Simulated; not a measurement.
Reactions of `N[SiH](O)F`.

Program: an electronic-structure code. Geometries: PBE0-D4/def2-TZVP. ΔE: electronic, gas phase. CCSD(T)/CBS adds triple-zeta CCSD(T) − MP2 to the extrapolated MP2 energy (def2 sets, frozen cores). Small cases extrapolate CCSD(T) itself. Functionals use def2-TZVPP. B3LYP here is the variant with VWN-RPA as its local correlation; programs differ in this. Open shells (•) are unrestricted, without spin–orbit coupling. Spin–orbit coupling would lower the free atoms: a little for F, O, Si. For Ge, Se outer-core shells are correlated without core-valence functions, so the limit isn't a true one: a few kJ/mol of doubt a bond, and 10 to 20 or more in all where bonds break to atoms. Scalar relativity is left out up to krypton. One conformer a species, not always the lowest.

```csv
reaction,CCSD(T)/CBS(def2) (eV)
`N[SiH](O)F` + H₂O → `O[SiH](O)F` + NH₃,-0.47
`N[SiH](O)F` → `OF` + `N[SiH]`,8.94
`N[SiH](O)F` → F• + 4 H• + N• + O• + Si•,31.73
`N[SiH](O)F` + HCl → `N[SiH](O)Cl` + H–F,?
`N[SiH](O)F` + H₂Se → `N[SiH](F)[SeH]` + H₂O,0.53
`N[SiH](O)F` + `N[SiH](S)Cl` → `N[Si@H](F)S[Si@@H](N)Cl` + H₂O,0.47
`N[SiH](O)F` + `[SiH3]`• → `N[Si](O)F`• + SiH₄,0.24
`N[SiH](O)F` + `[NH2][GeH2][O][SiH](N)Cl` → `N[Si@H](Cl)O[Si@@H](N)O` + `[NH2][GeH2][F]`,?
`N[SiH](O)F` + `CN[SiH2]Cl` → `CN([SiH2]Cl)[SiH](O)F` + NH₃,?
`N[SiH](O)F` + `F[SiH3]` → `N[SiH](O)[SiH2]F` + H–F,1.88
```

Task: Fill in the missing values. (An estimate is asked.)

Result: The calculation gave: `N[SiH](O)F` + HCl → `N[SiH](O)Cl` + H–F: +0.49 eV; `N[SiH](O)F` + `[NH2][GeH2][O][SiH](N)Cl` → `N[Si@H](Cl)O[Si@@H](N)O` + `[NH2][GeH2][F]`: +0.14 eV; `N[SiH](O)F` + `CN[SiH2]Cl` → `CN([SiH2]Cl)[SiH](O)F` + NH₃: -0.01 eV.

Largest T1 diagnostic: 0.015, for `N[SiH]`.

Extrapolated directly: `N[SiH](O)F` + H₂O → `O[SiH](O)F` + NH₃; `N[SiH](O)F` → `OF` + `N[SiH]`; `N[SiH](O)F` → F• + 4 H• + N• + O• + Si•.

Wall-clock times of runs on species here (2 to 14 atoms): PBE0-D4/def2-TZVPP single point (23 runs), 0.15 to 12 s each on 2 to 4 threads, plus one NVIDIA H100 GPU for 4 of the runs; PBE0-D4/def2-TZVP vibrational analysis (18 runs), 0.8 s to 2.5 min each on 2 to 4 threads. They ran on various AMD EPYC, Arm Neoverse and Intel Xeon processors (where recorded). Some hosts and some GPUs were shared, so the times are rough. The program was a development build.
